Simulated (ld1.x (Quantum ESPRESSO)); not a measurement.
## Pseudopotential generation for Yb: PAW, LDA (PZ), scalar-relativistic.

Input for ld1.x (Quantum ESPRESSO) 7.5:

```
&input
   title='Yb', zed=70., rel=1, dft='PZ', iswitch=3,
   config='[Xe] 4f13 5d1 6s2 6p0',
   nld=3, rlderiv=3.90, eminld=-6.0, emaxld=5.0, deld=0.02
 /
 &inputp
   pseudotype=3, lpaw=.true., tm=.true., lloc=-1, rcloc=1.35,
   nlcc=.true., new_core_ps=.true.,
   which_augfun='BG', rmatch_augfun=1.15,
   file_pseudopw='Yb.UPF', file_wfcaegen='ae.wfc', file_wfcncgen='nc.wfc', file_beta='beta', file_chi='chi', file_wfcusgen='us.wfc'
 /
6
5S  1  0   2.00   0.00  1.55  1.75  0.0
6S  2  0   2.00   0.00  1.55  1.75  0.0
5P  2  1   6.00   0.00  1.85  2.00  0.0
6P  3  1   0.00   0.00  1.85  2.00  0.0
5D  3  2   1.00   0.00  3.15  3.60  0.0
5D  3  2   0.00   3.35  3.15  3.60  0.0
 &test
   configts(1)='5s2 5p6 5d1 6s2 6p0'
 /
```

Command:

```bash
ld1.x < Yb.in > Yb.out
```

Output (shortened: banner, matrices, multipoles, cross overlaps and the repeated all-electron block are left out):

```
[... start of the log left out ...]
     [... 1 repeated lines left out ...]
     WARNING: using Bloechl style augmentation functions is not a good idea, as analytical overlap are not implemented in pwscf: use BESSEL or GAUSS instead.
     [... 1 repeated lines left out ...]
     WARNING: using Bloechl style augmentation functions is not a good idea, as analytical overlap are not implemented in pwscf: use BESSEL or GAUSS instead.
     [... 1 repeated lines left out ...]
     WARNING: using Bloechl style augmentation functions is not a good idea, as analytical overlap are not implemented in pwscf: use BESSEL or GAUSS instead.
     [... 1 repeated lines left out ...]
     WARNING: using Bloechl style augmentation functions is not a good idea, as analytical overlap are not implemented in pwscf: use BESSEL or GAUSS instead.
     [... 1 repeated lines left out ...]
     WARNING: using Bloechl style augmentation functions is not a good idea, as analytical overlap are not implemented in pwscf: use BESSEL or GAUSS instead.
     [... 1 repeated lines left out ...]
     WARNING: using Bloechl style augmentation functions is not a good idea, as analytical overlap are not implemented in pwscf: use BESSEL or GAUSS instead.
     [... 1 repeated lines left out ...]
     WARNING: using Bloechl style augmentation functions is not a good idea, as analytical overlap are not implemented in pwscf: use BESSEL or GAUSS instead.
     [... 1 repeated lines left out ...]
     WARNING: using Bloechl style augmentation functions is not a good idea, as analytical overlap are not implemented in pwscf: use BESSEL or GAUSS instead.
     [... 1 repeated lines left out ...]
     WARNING: using Bloechl style augmentation functions is not a good idea, as analytical overlap are not implemented in pwscf: use BESSEL or GAUSS instead.
     [... 1 repeated lines left out ...]
     WARNING: using Bloechl style augmentation functions is not a good idea, as analytical overlap are not implemented in pwscf: use BESSEL or GAUSS instead.
     [... 1 repeated lines left out ...]
     WARNING: using Bloechl style augmentation functions is not a good idea, as analytical overlap are not implemented in pwscf: use BESSEL or GAUSS instead.
     [... 1 repeated lines left out ...]
     WARNING: using Bloechl style augmentation functions is not a good idea, as analytical overlap are not implemented in pwscf: use BESSEL or GAUSS instead.
     [... 1 repeated lines left out ...]
     WARNING: using Bloechl style augmentation functions is not a good idea, as analytical overlap are not implemented in pwscf: use BESSEL or GAUSS instead.
     [... 1 repeated lines left out ...]
     WARNING: using Bloechl style augmentation functions is not a good idea, as analytical overlap are not implemented in pwscf: use BESSEL or GAUSS instead.
     Gaussians generated with zeta:    22.873346

 %%%%%%%%%%%%%%%%%%%%%%%%%%%%%%%%%%%%%%%%%%%%%%%%%%%%%%%%%%%%%%%%%%%%%%%%%%%%%%
     Error in routine new_paw_hamiltonian (1):
     negative rho
 %%%%%%%%%%%%%%%%%%%%%%%%%%%%%%%%%%%%%%%%%%%%%%%%%%%%%%%%%%%%%%%%%%%%%%%%%%%%%%

     stopping ...
```

The run stopped because the spherical valence density built from the smooth waves and the augmentation charge turned negative at some radius.

The run took about 0.26 s on one core of a shared server CPU.
